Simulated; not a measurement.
Energy profile

The step: C₄H₁₂Sn ([CH3][Sn]([CH3])([CH3])[CH3]) + CH₃O ([CH3][O]) → C₄H₁₁Sn ([CH2][Sn]([CH3])([CH3])[CH3]) + CH₄O ([CH3][OH]); bonds formed: H1–O7; bonds broken: H1–C2 (atoms numbered as in the saddle structure below).

H1  (0.272, -1.301, 1.148)
C2  (-0.419, -1.511, 0.120)
Sn3  (-0.697, 0.502, -0.563)
C4  (-1.869, 0.490, -2.365)
C5  (-1.694, 1.594, 0.984)
C6  (1.246, 1.326, -0.938)
O7  (1.058, -1.143, 2.115)
C8  (2.297, -1.650, 1.749)
H9  (-1.301, -2.037, 0.486)
H10  (0.185, -2.160, -0.515)
H11  (-2.845, 0.042, -2.177)
H12  (-2.013, 1.511, -2.720)
H13  (-1.362, -0.084, -3.142)
H14  (-2.696, 1.193, 1.148)
H15  (-1.125, 1.507, 1.910)
H16  (-1.778, 2.648, 0.717)
H17  (1.771, 0.740, -1.693)
H18  (1.164, 2.355, -1.291)
H19  (1.828, 1.317, -0.016)
H20  (2.976, -1.434, 2.584)
H21  (2.714, -1.166, 0.855)
H22  (2.290, -2.738, 1.601)
(Å)

Electronic energies by CCSD(T) at an estimated basis limit (MP2 extrapolated from triple and quadruple zeta, plus CCSD(T) − MP2 in triple zeta), on PBE0-D4/def2-TZVP structures; C5H15OSn, doublet; no counterpoise correction; spin–orbit coupling, which lowers free halogen atoms and radicals such as OH and SH, is left out. Basis: def2-TZVPP and def2-QZVPP; cores frozen in the correlated methods; orbitals are unrestricted. Filled d shells of the heavier atoms are correlated. Core potentials replace the inner electrons of the atoms past krypton. The def2 sets are not built for correlating such inner shells, so the correlated values are less sure here. Extrapolation: Hartree–Fock as exp(−7.88 √X), correlation as X^−2.97.

Q: Give the profile in eV, counted from the separated reactants. (Judge from chemistry; the value comes from the calculation.)

A: Computed:
| point | eV |
| --- | --- |
| separated: C4H12Sn (linked as [CH3][Sn]([CH3])([CH3])[CH3]; H1, C2, Sn3, C4, C5, C6, H9, H10, H11, H12, H13, H14, H15, H16, H17, H18, H19; singlet) + CH3O (linked as [CH3][O]; O7, C8, H20, H21, H22; doublet) | 0.000 |
| start structure | -0.135 |
| saddle | 0.363 |
| end structure | -0.374 |
| separated: CH4O (linked as [CH3][OH]; H1, O7, C8, H20, H21, H22; singlet) + C4H11Sn (linked as [CH2][Sn]([CH3])([CH3])[CH3]; C2, Sn3, C4, C5, C6, H9, H10, H11, H12, H13, H14, H15, H16, H17, H18, H19; doublet) | -0.177 |

T1 diagnostic: at most 0.020. ⟨S²⟩ of the unrestricted Hartree–Fock references: 0.76 to 0.79 (a pure state has 0.75).

For scale, one of the runs: CCSD(T)/def2-TZVPP, 446 basis functions, launched by `dft run in.yaml --threads 11 --pin off --events-out ev --progress --plain --max-ram 174080MiB --backend cuda --devices 0, --max-vram 75GiB`. The run took 120 s on 11 CPU threads of an AMD EPYC 7R13 and one NVIDIA H100 (shared host), with 2.1 GiB of host memory at its peak.
